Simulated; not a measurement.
`[SiH3]CCS` + `[OH][SnH3]` → `SC[O][SnH3]` + `C[SiH3]`  (substitution at a C–C bond)

Gas-phase electronic energies from the program, PBE0-D4/def2-TZVP geometries. CCSD(T)/CBS adds triple-zeta CCSD(T) − MP2 to the extrapolated MP2 energy (def2 sets, frozen cores). This one scheme is used for every species. Functionals use def2-TZVPP. B3LYP here is the variant with VWN-RPA as its local correlation; programs differ in this. Elements past krypton have def2 core potentials. For Sn outer-core shells are correlated without core-valence functions, which leaves a few kJ/mol of doubt a bond. Each species was taken in one conformer, which may not be the lowest.

`[SiH3]CCS`:

Cartesian coordinates in Å:
```
Si 1.756 -0.325 -0.008
C -0.076 -0.388 0.420
C -0.939 0.411 -0.541
S -2.724 0.300 -0.229
H 2.245 1.080 0.018
H 2.544 -1.124 0.968
H 1.981 -0.872 -1.374
H -0.401 -1.433 0.435
H -0.204 -0.013 1.441
H -0.649 1.463 -0.557
H -0.829 0.039 -1.564
H -2.704 0.860 0.991
```

`[OH][SnH3]`:

```xyz
6

O    -0.518    0.484   -1.323
Sn   -0.013   -0.155    0.470
H     0.234    0.614   -1.905
H     1.020    1.002    1.187
H     0.782   -1.660    0.305
H    -1.506   -0.286    1.267
```

`SC[O][SnH3]`:

Cartesian coordinates in Å:
```
S 1.717 0.887 0.460
C 0.204 0.310 1.307
O -0.518 -0.639 0.619
Sn -0.876 -0.377 -1.322
H 2.364 -0.289 0.501
H 0.491 -0.097 2.280
H -0.354 1.242 1.475
H 0.421 -0.990 -2.235
H -2.277 -1.329 -1.504
H -1.172 1.282 -1.581
```

`C[SiH3]`:

Cartesian coordinates in Å:
```
C 0.734 0.602 -0.270
Si -0.657 -0.539 0.242
H 1.459 0.074 -0.894
H 1.260 0.990 0.606
H 0.350 1.451 -0.839
H -1.370 -1.068 -0.953
H -1.644 0.183 1.090
H -0.132 -1.694 1.019
```

Question: Is it downhill or uphill in electronic energy at CCSD(T)/CBS, and by how much? (Estimate.)

Answer: the program gave: Uphill: ΔE = +5.2 kcal/mol.

Question: What do these levels give: r2SCAN-D4, B3LYP-D4, ωB97X-V, B2PLYP, HF/def2-TZVPP, CCSD/def2-TZVPP? (Estimate.)

Answer: the program gave: r2SCAN-D4 3.1, B3LYP-D4 3.2, ωB97X-V 4.0, B2PLYP 4.4, HF/def2-TZVPP 4.6, CCSD/def2-TZVPP 5.4 kcal/mol.

Largest T1 diagnostic among the species: 0.014.

From PBE to PBE0 (25 % exact exchange), in def2-TZVPP and without D4, ΔE moves by +1.0 kcal/mol.

Wall-clock times of runs on species here (6 to 12 atoms): PBE0-D4/def2-TZVPP single point (4 runs), 0.7 to 2.9 s each; B3LYP-D4/def2-TZVPP single point (4 runs), 0.9 to 4.4 s each; r2SCAN-D4/def2-TZVPP single point (4 runs), 1.4 to 4.8 s each; PBE0-D4/def2-TZVP relaxation (4 runs), 2.9 to 28 s each; PBE0-D4/def2-TZVP vibrational analysis (3 runs), 18 s to 1.9 min each; CCSD(T)/def2-TZVPP single point (4 runs), 3.9 s to 2.9 min each. They ran on 4 threads of Arm Neoverse V1 or Arm Neoverse V2. The hosts were shared, and the program was a development build.
